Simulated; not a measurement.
Results of a calculation; reference values are marked as such.
Species: Cf. Configuration: [Rn] 5f12 (not the ground configuration). Level of theory: scalar-relativistic Kohn-Sham, LDA (Slater exchange, Perdew-Wang correlation), spin-polarised, spherical densities, finite nucleus; open shells are filled with parallel spins first (spin-orbit coupling, left out, can overturn this in heavy ions); Fermi nuclear charge, rms radius 5.84 fm (estimated from 0.836 A^(1/3) + 0.57 fm) (a radial shooting solver on a logarithmic mesh with Libxc functionals).

Radial electron density D(r) = 4 pi r^2 rho(r):

r (bohr)   D(r) (e/bohr)   spin D(r)
0.0008416          25.00  -0.0000170
0.001168           37.20  -0.0000249
0.001635           54.33  -0.0000353
0.002269           75.77  -0.0000470
0.00315            100.5  -0.0000579
0.004373           124.6  -0.0000631
0.00612            141.5  -0.0000562
0.008496           143.6  -0.0000356
0.01179            132.8  -0.0000193
0.0165             126.3  -0.0000690
0.02291            147.6   -0.000292
0.0318             186.6   -0.000747
0.0445             190.8   -0.000530
0.06178            158.8     0.00806
0.08576            171.8      0.0596
0.119              187.3       0.233
0.1666             130.4       0.541
0.2313             134.6       0.616
0.321              121.3       0.159
0.4492             57.24       0.165
0.6236             47.91        1.52
0.8657             32.90        2.49
1.211              17.77        1.86
1.682              9.259       0.804
2.334              3.158       0.215
3.241             0.6858      0.0319
4.535             0.1342     -0.0101
6.295            0.04063     -0.0164
8.739            0.02048     -0.0164
12.23            0.02010     -0.0197
16.98            0.02643     -0.0264

D(r) has 4 maxima, at r = 0.00753, 0.0385, 0.109, 0.263 bohr, and minima at 0.0156, 0.0680, 0.189, 10.3 bohr, inside which lie 1.82, 10.73, 30.16, 97.55 electrons.

The calculation behind this needed 3.4 s (wall time) on one thread (processor not recorded).
